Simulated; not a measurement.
Pu92+, 2 electrons, occupied as [He].

Method: scalar-relativistic Kohn-Sham, exchange-only LDA, spin-polarised, spherical densities, point nucleus; computed with a radial shooting solver on a logarithmic mesh with Libxc functionals.

Energy parts (hartree):
total: -10145.9518
kinetic: 13916.5675
electron-nucleus: -24145.2264
Hartree: 146.3892
exchange: -63.6821

Orbitals (lengths in bohr, moments of r in powers of bohr; <r^-3> diverges for s and p1/2):
orbital	occ.	eigenvalue (hartree)	<r>	<r^4>	<1/r>	<r^-3>
1s	2	-5010.395	0.01315	1.697e-07	128.4	-

The highest occupied level is 1s at -136340 eV. The density falls to 0.001 e/bohr^3 at r = 0.10 bohr. For comparison, the ionisation energy in NIST's Atomic Spectra Database is 136305 eV (theoretical). In exact Kohn-Sham theory the highest level is minus the ionisation energy; the functional's error, spin-orbit coupling or QED terms that a run lacks, the filling of open shells and the uncertainty of a tabulated value can all part the two. Summed over all electrons, <r^2> = 0.0004865 bohr^2, which gives a Langevin (diamagnetic) susceptibility term of -0.000385 x 10^-6 cm^3/mol.

Beside tabulated values, note that scalar-relativistic runs lack spin-orbit coupling.

Time and hardware: the calculation behind this took 0.03 s on one thread (processor not recorded).
